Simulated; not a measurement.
PBE against PBE0 for ZrC. Each level is taken at its own relaxed geometries (where no basis is named, def2-TZVP with def2 ECPs; DFT functionals carry a dispersion term only where D3 is named).

The structure compared is the lowest at PBE0 among those that both levels reach and that pass the checks made (modes over 15 cm⁻¹, clear bonding, no singlet with degenerate open orbitals and, where defined, T1 under 0.022 for singlets or 0.03 for open shells and <S²> within 0.1 of the pure value). Its geometry at PBE:

```xyz
2

Zr    -0.0083     0.0103    -0.9019
C      0.0083    -0.0103     0.9019
```
Charge 0, spin multiplicity 3.

```csv
quantity,PBE,r2SCAN,B3LYP (VWN5),PBE0
quintet above triplet (kcal/mol),22.4,15.6,20.8,?
mean C–Zr bond of the triplet (Å),1.804,1.793,1.800,?
highest mode of the triplet (cm⁻¹),926,952,937,?
```

Problem. Estimate the withheld PBE0 values from the levels shown.

Solution. 
- quintet above triplet (kcal/mol), PBE0: 19.1
- mean C–Zr bond of the triplet (Å), PBE0: 1.783
- highest mode of the triplet (cm⁻¹), PBE0: 969

PBE − PBE0: quintet above triplet (kcal/mol) +3.2; mean C–Zr bond of the triplet (Å) +0.021; highest mode of the triplet (cm⁻¹) -43.

Energy differences are electronic, without zero-point terms. Open shells are unrestricted. Multiplicity 1 is left out (<S²> = 0.974 at PBE0). The multiplicity alone is fixed; the levels may sit in different spatial states. CCSD(T) was run as well and its T1 diagnostic is 0.059 or more at all its ends: a warning sign that the checks above can't see in DFT.

PBE0 is itself an approximate functional, so these are differences between two approximations. Differences are taken before rounding.
Like structures have the same bonds, angles within 12° and torsions within 30°; open shells and d-metal species must also agree within 0.045 Å and 12 % in the top mode, and such a diatomic may not be both longer by over 0.015 Å and stiffer by over 3 % at one level, to screen out the grossest mismatches of electronic state.
Spin–orbit coupling is left out, which matters for heavy atoms.
Bonds are judged by distance (1.2 times the sum of covalent radii, 1.32 for bridging hydrogen, 1.5 where pieces are held stiffly; atoms across a flat four-ring of two O, N, S or halogen bridges, and doubly bridged s-block atoms, are not joined).
